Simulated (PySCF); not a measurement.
H2BClF2S, singlet, at the geometry of the source list.

The PySCF input:
```python
from pyscf import gto, scf, dft

mol = gto.Mole()
mol.atom = '''
    B     0.842900    0.562700   -0.165600
    F     1.728300   -0.239600   -0.735300
    F     0.853400    0.550200    1.165200
    Cl    0.270200    1.975200   -1.003000
    S    -1.100600   -0.958200   -0.354100
    H    -0.729000   -1.709900    0.682700
    H    -1.865200   -0.180400    0.410100
'''
mol.basis = 'def2-sv(p)'
mol.charge = 0
mol.spin = 0
mol.verbose = 4
mol.max_memory = 1800
mol.build()

mf = dft.RKS(mol)
mf.xc = 'pbe0'
mf = mf.density_fit(auxbasis='def2-universal-jkfit')
mf.kernel()
```

Q: What does this run give for the dipole moment, number of basis functions, HOMO energy, Mulliken (on the basis functions themselves) charges in atom order, total energy, HOMO-LUMO gap?

A: 
```json
{
  "dipole_moment": "2.96 D",
  "number_of_basis_functions": "82",
  "HOMO energy": "-8.49 eV",
  "Mulliken (on the basis functions themselves) charges in atom order": "B1 0.22, F2 -0.11, F3 -0.13, Cl4 -0.13, S5 -0.26, H6 0.20, H7 0.20",
  "total_energy": "-1083.322821 Ha",
  "HOMO-LUMO gap": "8.75 eV"
}
```
